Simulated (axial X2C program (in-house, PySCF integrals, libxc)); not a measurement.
## Nuclear properties of TsN⁻

Computed with an in-house all-electron X2C program for linear molecules (integrals from PySCF): two-component X2C with atomic mean-field Coulomb and Gaunt terms, Gaussian nuclei, basis Ts dyall-acv3z, N dyall-av3z with contracted cores.

R = 2.750 Å (near the PBE0 minimum at charge -1 of the determinant lowest at the starting distance; the state shown can have its own minimum elsewhere).

Input and command:
```json
{"zs": [117, 7], "q": -1, "bas": ["dyall-acv3z", "dyall-av3z"], "r0": 2.36, "levels": ["PBE0", "HF", "BP86", "PBE", "PBE50"], "nst": 3}
```
```bash
python soeom_b.py task.json out
```

Keys: zs atomic numbers; q charge; bas basis sets; r0 starting distance in Å; levels methods; nst determinants followed.

Determinant lowest in the PBE0 search, Ω = 3/2 (⟨Sz⟩ = 1.39, ⟨Lz⟩ = 0.11 at PBE0), spin on the atoms Ts 0.16, N 1.22:

| level | Eeff magnitude (GV/cm) | Ws magnitude Ts (kHz) | A∥/gI Ts (MHz) | qzz Ts (a.u.) | A∥/gI N (MHz) | qzz N (a.u.) |
| --- | --- | --- | --- | --- | --- | --- |
| PBE0 | 273 | 525 | 1900 | 11.61 | -10.7 | -0.57 |
| BP86 | 236 | 454 | 2170 | 10.19 | -24.2 | -0.42 |
| PBE | 237 | 456 | 2110 | 10.42 | -20.9 | -0.43 |
| PBE50 | 301 | 578 | 1850 | 11.94 | 4.67 | -0.53 |

Eeff is the effective electric field on the electron electric dipole moment in this Ω state and Ws the scalar–pseudoscalar constant of the nucleus named (defined with the proton number Z and per Ω); A∥ (defined per Ω) follows by multiplying with gI = μI/(I μN); qzz is the electric field gradient, eQq0 = 234.96 MHz × Q/barn × qzz. The operators were transformed with the bare-nucleus X2C matrices; with these basis sets, hyperfine constants and field gradients can be off by tens of per cent, and where levels differ in sign neither size nor sign is settled.

With Q(14N) = 0.02044 barn (Q from Pyykkö, Mol. Phys. 2018), turn the PBE0 values of the first state into constants in MHz.

eQq0(14N) = 234.96 × (0.02044) × (-0.57) = -2.74 MHz.

Each state is one determinant with collinear spin, which with several unpaired electrons need not be a pure state. For an anion, determinants above electron detachment, or with a positive highest level, are held by the basis set. This is the top spin component of a Σ state; components of lower Ω are not single determinants and can lie lower. With several open shells hyperfine constants can be off by a factor of several. Left out as unconverged or as another state under the same occupation: HF in at least one table. The search compared states at one distance, so a state with another bond length can lie lower. Further determinants of the search, some of them spin-mixed, are not shown. Where a field gradient or hyperfine factor spreads by more than a factor of two over the levels, a constant derived from it is not to be relied on.

Run time: the run behind this (2 atoms in its input) took 12 s of wall time on one thread of Arm Neoverse N1. The host was shared with other jobs.
